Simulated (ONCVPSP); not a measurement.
**Cutoff test, fermium (Fm), ONCV**

ONCVPSP 4.0.1 input, shortened (lines: element, Z, core and valence counts, functional; n l f; lmax; l rc ep ncon nbas qcut; lloc lpopt rc5 dvloc0; l nproj debl; icmod fcfact rcfact), LDA (Perdew-Zunger), scalar-relativistic:

```
  Fm 100.00   13    5        3      upf
    1    0    2.00
    2    0    2.00
    2    1    6.00
    3    0    2.00
    3    1    6.00
    3    2   10.00
    4    0    2.00
    4    1    6.00
    4    2   10.00
    4    3   14.00
    5    0    2.00
    5    1    6.00
    5    2   10.00
    5    3   12.00
    6    0    2.00
    6    1    6.00
    6    2    1.00
    7    0    1.00
    3
    0    2.00    0.00    4    8    6.80
    1    1.60    0.00    4    7    5.90
    2    4.00    0.00    4    8    3.80
    3    1.05    0.00    4    8    9.50
    3    5    1.05    0.00
    0    2    3.70
    1    2    3.30
    2    2    3.70
    3    0    1.80
    2    0.60    0.65
```

Task: For each optimised wave give the share of its norm inside rc, the residual kinetic energy above qcut (Ha) and the cutoffs (Ha) for errors of 10, 1, 0.1 and 0.01 mHa per electron.

Result:

```json
{"wave": "6s", "norm inside rc": "0.954", "residual KE": "4.0e-07", "10 mHa": "11.9", "1 mHa": "15.5", "0.1 mHa": "18.3", "0.01 mHa": "20.3"}
{"wave": "7s", "norm inside rc": "0.055", "residual KE": "4.1e-07", "10 mHa": "9.0", "1 mHa": "13.8", "0.1 mHa": "17.3", "0.01 mHa": "19.9"}
{"wave": "6p", "norm inside rc": "0.546", "residual KE": "1.4e-03", "10 mHa": "13.2", "1 mHa": "19.1", "0.1 mHa": "51.0", "0.01 mHa": "60.4"}
{"wave": "p projector 2", "norm inside rc": "0.076", "residual KE": "1.9e-03", "10 mHa": "13.6", "1 mHa": "19.2", "0.1 mHa": "37.4", "0.01 mHa": "58.4"}
{"wave": "6d", "norm inside rc": "0.571", "residual KE": "2.4e-07", "10 mHa": "3.2", "1 mHa": "4.5", "0.1 mHa": "5.3", "0.01 mHa": "6.3"}
{"wave": "d projector 2", "norm inside rc": "0.205", "residual KE": "2.2e-04", "10 mHa": "6.0", "1 mHa": "7.2", "0.1 mHa": "14.7", "0.01 mHa": "20.5"}
{"wave": "5f", "norm inside rc": "0.539", "residual KE": "8.0e-02", "10 mHa": "140.2", "1 mHa": "237.7", "0.1 mHa": "296.1", "0.01 mHa": "410.5"}
```

The occupied waves need 238 Ha and 296 Ha for 1 and 0.1 mHa. Note: ghosts flagged at negative energy: d at -55.4 eV; GHOST(+) flagged for s at 26.9 eV, p at 89.0 eV. A true bound ghost makes a file unfit for plane-wave use. 2 of 4 tests not solved or not reliable.

The ONCVPSP run behind this took 6.5 s (wall time) on one thread (processor not recorded).
